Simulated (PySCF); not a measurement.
Geometries of 2 isomers of C3H9PSi, from PySCF 2.14.0, PBE0-D3(BJ)/def2-SVP geometry optimisation, gas phase. One conformer each, no zero-point energy, no frequencies.

Problem. Which isomer lies lower at this level?
A.
```xyz
14
angstrom
P      1.825   -1.753    0.965
Si     0.963   -0.411   -0.648
C     -0.841   -0.116   -0.277
C     -1.536    1.134   -0.758
C     -1.243    0.968    0.696
H      1.813   -0.716    1.949
H      3.182   -1.507    0.592
H      1.150   -1.114   -1.956
H      1.648    0.920   -0.724
H     -1.461   -1.020   -0.251
H     -0.954    1.870   -1.321
H     -2.572    1.040   -1.095
H     -0.457    1.589    1.137
H     -2.073    0.758    1.375
```
B.
```xyz
14
angstrom
C      1.030   -1.510   -0.205
Si     0.153    0.127    0.032
P      1.354    1.987    0.393
C     -1.571    0.159    0.732
C     -1.496    0.409   -0.786
H      1.649   -1.760    0.670
H      0.288   -2.311   -0.345
H      1.683   -1.482   -1.091
H      2.187    1.403    1.399
H      2.294    1.730   -0.653
H     -1.887    1.004    1.354
H     -2.031   -0.785    1.051
H     -1.905   -0.378   -1.430
H     -1.768    1.412   -1.132
```

Solution. B. That is `C[Si]1(P)CC1`, 4.9 kcal/mol below the other.

| SMILES | atoms numbered as above | E (Eh) | relative (kcal/mol) | relative (kJ/mol) | dipole (D) |
| --- | --- | --- | --- | --- | --- |
| C[Si]1(P)CC1 | [CH3:1][Si:2]1([PH2:3])[CH2:4][CH2:5]1 | -749.89173 | 0.0 | 0.0 | 1.60 |
| P[SiH2]C1CC1 | [PH2:1][SiH2:2][CH:3]1[CH2:4][CH2:5]1 | -749.88392 | 4.9 | 20.5 | 1.22 |

Of two timed runs behind this (PBE0-D3(BJ)/def2-SVP geometry optimisation; inputs of 14 atoms), the shorter took 21 s of wall time and the longer 45 s, on one thread of Arm Neoverse V2 or Intel Xeon Platinum 8488C. The hosts were shared with other jobs.
